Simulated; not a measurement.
Species: W. Configuration: [Xe] 4f14 5d4 6s2. Calculated with a radial shooting solver on a logarithmic mesh with Libxc functionals: Dirac Kohn-Sham, XLYP, spin-unpolarised, spherical densities, finite nucleus; open shells are shared between the two j in proportion to 2j + 1; Fermi nuclear charge, rms radius 5.3658 fm.

Radial electron density D(r) = 4 pi r^2 rho(r):

```
   r/bohr * D(r) (the largest magnitude, 135, reaches the edge; | marks zero)
 0.002685 |            *
 0.003668 |                  *
 0.004971 |                         *
 0.006736 |                                 *
 0.009203 |                                       *
  0.01247 |                                          *
   0.0169 |                                        *
  0.02309 |                                     *
   0.0313 |                                       *
  0.04242 |                                                 *
  0.05795 |                                                      *
  0.07853 |                                               *
   0.1064 |                                          *
   0.1454 |                                                 *
   0.1971 |                                           *
   0.2671 |                          *
   0.3649 |                            *
   0.4945 |                           *
   0.6702 |              *
   0.9083 |       *
    1.241 |    *
    1.682 | *
    2.279 |*
    3.114 |*
     4.22 *
    5.719 *
    7.813 *
    10.59 *
```

D(r) has 4 maxima, at r = 0.0126, 0.0566, 0.158, 0.418 bohr, and minima at 0.0244, 0.101, 0.296 bohr, inside which lie 2.02, 11.08, 29.96 electrons.

The run behind this took 0.2 s (wall time) on one thread (processor not recorded).
